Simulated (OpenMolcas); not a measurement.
Co2+: moving the ligands

Co2+ with 6 ligands (cyanide (C-bound)) in octahedral coordination (Oh) at 2.03 Å. A charge of +0.667 e stands 2.6 Å behind each ligand. Ligand basis ANO-RCC-VDZP.

| Item | Value |
| --- | --- |
| Program | OpenMolcas |
| Method | SS-CASPT2, IPEA 0.25 Eh, imaginary shift 0.1 Eh (closed shells correlated: 3s 3p and the ligand valence shells) |
| Basis | ANO-RCC-VDZP [5s4p2d1f] |
| Scalar Hamiltonian | DKH2, point nucleus |
| Active space | 7 electrons in 5 orbitals (3d) |
| State averaging | 2S+1 = 4 even, 10 roots; 2S+1 = 2 even, 40 roots |
| Spin-orbit coupling | RASSI with atomic mean-field integrals over the reference wave functions |

Runs around this geometry, states (labels of O, the rotations of Oh). Energies in cm-1 above the lowest state or level, χT in cm3 K/mol.

```csv
R (Å),Ground state,First state of that spin,First gap with spin-orbit (degeneracies),χT at 300 K,First state of another spin
2,2E,2T1 19690,"6650 (4, 2)",0.443,4T1 7150
2.03,2E,2T1 17830,"4210 (4, 2)",0.456,4T1 4700
2.09,2E,2T1 14340,"6 (4, 2)",1.991,4T1 45
```

Taking the first state of the same spin as R^-n, n = -ln(14340 / 19690) / ln(2.09 / 2) = 7.2 between the shortest and longest distance.

Roots that are degenerate in the reference are averaged as groups; the widest CASPT2 spread within a group is 940 cm-1 (the 3-fold group of multiplicity 2 near 18400 cm-1 above the lowest state of its run, R = 2.03). Shifts and gaps below about the spread of the groups concerned are not significant. Over all roots computed the reference weight is 0.55 to 0.57 in R = 2, 0.56 to 0.57 in R = 2.03, 0.56 to 0.57 in R = 2.09; a low but even weight reflects the number of correlated electrons. An orbital doublet at a regular site is open to a Jahn-Teller distortion, which this geometry leaves out. A single d shell leaves out the double-shell effect, which counts most for late 3d ions, where the CASPT2 field can be off either way by tens of per cent. Ligand-to-metal charge-transfer states are missing. With cyanide B can be far above the real value. These CASPT2 states fit no ligand-field parameters well, so their order and spin gaps are uncertain. With no ligand orbital active B as a rule stays too high, so bands that hang on it stand too high and its fall with covalency is understated. With one d shell and no ligand orbital active, 10Dq can be off by tens of per cent for divalent 3d ions, low with halides held by bare charges and at times high in hosts, and the orbital part of g and χT goes as 1/10Dq. No π* orbital is active, which lowers the field, and the bond length is a model value, so 10Dq can be off either way by tens of per cent, and charge-transfer states below the high d-d states are missing. Spin-orbit coupling mixes the spin-free states strongly: the lowest level takes only 55 % from its leading state, 2E (holds for R = 2.09). No measured value stands beside these numbers; the geometry was imposed, not optimised, and the real ion may take another.

Time and hardware: 3 timed runs behind this (inputs of 13 atoms) took 8.2 to 10 min of wall time each, on one thread of Arm Neoverse V1 or Arm Neoverse V2. Launch command: `OMP_NUM_THREADS=1 MOLCAS_MEM=2457 MOLCAS_PROJECT=a pymolcas a.inp > a.log`. The machines were shared, so the times are rough.
